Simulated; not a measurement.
C3H4CuN⁻, that is Cu(C2H4)(CN) with one electron more. The state is a doublet with charge -1. Geometry r2SCAN-D4/def2-SVP, that of the neutral singlet; atoms count from 1.

```xyz
9

Cu   -0.0227    0.1203    0.7723
C     0.6161    0.2069   -1.1694
C    -0.5295   -0.5460   -1.0929
H     0.5813    1.2727   -1.4258
H     1.6076   -0.2615   -1.1567
H    -0.4888   -1.6392   -1.0163
H    -1.5150   -0.1052   -1.2853
C    -0.0990    0.3915    2.6086
N    -0.1499    0.5605    3.7654
```

The highest occupied level of the charge -1 doublet lies above zero (up to 1.08 eV). By energy differences its removal costs 0.75 eV (vertical, to the charge 0 singlet, at PBE0-D4/def2-TZVPD); a positive level beside a positive removal energy at the same level points to self-interaction error.

(1) Estimate the Mulliken populations from the PBE0/def2-TZVPD orbitals of the program.

(2) Where does the spin sit?

(3) And the Mayer bond orders between bonded heavy atoms (over 0.3)?

Answers

(1) 
```
atom  charge (e)  spin (α − β)  d electrons
 Cu1       -0.81          0.27         9.79
  C2       -0.30          0.36            –
  C3       -0.31          0.36            –
  H4        0.13         -0.03            –
  H5        0.13         -0.03            –
  H6        0.13         -0.03            –
  H7        0.13         -0.03            –
  C8        0.43          0.04            –
  N9       -0.54          0.06            –
```
Mulliken values and Mayer orders depend strongly on the basis. With diffuse functions, as here, like atoms can get unlike values, and bond orders can come out too low or too high.

(2) Summed by element: Cu 0.27, C 0.77, H -0.10, N 0.06, of 1 unpaired in all. Largest on single atoms: C3 0.36, C2 0.36, Cu1 0.27.

(3) Cu1–C2 0.38 (2.05 Å); Cu1–C3 0.39 (2.04 Å); Cu1–C8 0.48 (1.86 Å); C2–C3 1.08 (1.37 Å); C8–N9 1.97 (1.17 Å). Values over 0.3 also appear between atoms too far apart for a bond (Cu1–N9 0.43 at 3.03 Å); they arise where an orbital or an unpaired electron spreads over both atoms.
